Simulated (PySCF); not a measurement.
Species: C4H13Si2 (doublet state).
Z-matrix (Å and degrees, GFN2-xTB geometry), rows numbered from 1:
```
C 
C   1  1.4791
Si  2  1.8435  1  124.51
C   3  1.9240  2  112.46  1   -78.31
C   4  1.5275  3  110.91  2   -63.76
Si  4  1.9016  3  114.18  2    62.51
H   1  1.0945  2  110.81  3   120.09
H   1  1.0868  2  111.71  3    -1.19
H   1  1.0945  2  110.64  3  -122.59
H   2  1.0810  1  114.88  3  -179.48
H   3  1.4702  2  108.76  1   162.21
H   3  1.4708  2  110.87  1    41.30
H   4  1.0958  3  105.70  2   179.87
H   5  1.0896  4  111.08  3   -55.16
H   5  1.0885  4  110.64  3    64.66
H   5  1.0900  4  111.22  3  -175.40
H   6  1.4648  4  110.07  3    52.33
H   6  1.4655  4  110.21  3   -68.76
H   6  1.4679  4  109.52  3   172.10
```

The hyperfine couplings belong to this conformer and change with its torsions.

The species is `C[CH][SiH2][C@@H](C)[SiH3]` [radical].

Theory: PySCF 2.14.0, UKS B3LYP, pcH-1 on C H Si, non-relativistic, mean-field spin-orbit, GIAO. Geometry: GFN2-xTB, one conformer, isolated molecule. A GFN2-xTB geometry isn't a minimum of the functional, and hyperfine couplings can be far from their values at a DFT geometry.

Q: What are Nα, Nβ and the exact ⟨S²⟩?

A: 65 electrons with 2S = 1: 33 α and 32 β; S(S+1) = 0.75.

Mulliken spin populations, one withheld:

```
atom           bound to  population
  C1     C2, H7, H8, H9           ?
  C2       C1, Si3, H10     +0.9935
 Si3   C2, C4, H11, H12     -0.0211
  C4  Si3, C5, Si6, H13     +0.0383
  C5  C4, H14, H15, H16     +0.0010
 Si6  C4, H17, H18, H19     +0.0002
  H7                 C1     +0.0441
  H8                 C1     +0.0010
  H9                 C1     +0.0438
 H10                 C2     -0.0412
 H11                Si3     +0.0020
 H12                Si3     +0.0186
 H13                 C4     +0.0025
 H14                 C5     +0.0003
 H15                 C5     +0.0017
 H16                 C5     -0.0006
 H17                Si6      0.0000
 H18                Si6     -0.0002
 H19                Si6     -0.0001
```

Q: Complete the table.

A: The populations add up to Nα − Nβ = 1, and the others sum to 1.0838, so C1 holds -0.084.

Q: How is the spin shared among the elements?

A: Carbon +0.95, hydrogen +0.07, silicon -0.02. The positive populations sum to 1.15, the negative ones to -0.15.

Q: The run gives ⟨S²⟩ = 0.7536. What does that say of the overlap of α and β orbitals, and of the weight of higher spin?

A: For a single determinant ⟨S²⟩ = S(S+1) + Nβ − Σ|⟨iα|jβ⟩|², so the squared overlaps of occupied orbitals sum to 32 − 0.0036 = 31.9964. If the quartet state (S + 1) were the only admixture, its weight would be 0.0036/(2S + 2) = 0.12 %.

Q: What Fermi-contact NMR shifts do the couplings of C1, Si3, C4, Si6, H10, H11, H12 imply at 298 K (Curie law, g = gₑ)?

A: δ = a_FC·h·gₑ μB S(S+1)/(3 g_N μN kT), with k/h = 20836.6 MHz/K:

```csv
nuclei,isotope,a_FC (MHz),g_N,contact shift (ppm)
C1,13C,-30.65,1.4048,-3229
Si3,29Si,47.29,-1.1106,-6303
C4,13C,38.86,1.4048,+4094
Si6,29Si,1.96,-1.1106,-261
H10,1H,-55.80,5.5857,-1479
H11,1H,4.40,5.5857,+117
H12,1H,34.77,5.5857,+922
```

All at the stated temperature.

The spin density at the nucleus, in bohr⁻³, is negative for Si3 (-0.0532), C1 (-0.0273) and H10 (-0.0125), for instance. A restricted open-shell determinant has no negative spin density anywhere; here it arises because α and β orbitals differ (spin polarisation).

The PySCF run behind this (19 atoms in its input) took 95 s on one thread of Arm Neoverse V1, with a peak memory of 0.98 GiB. The host was shared with other jobs.
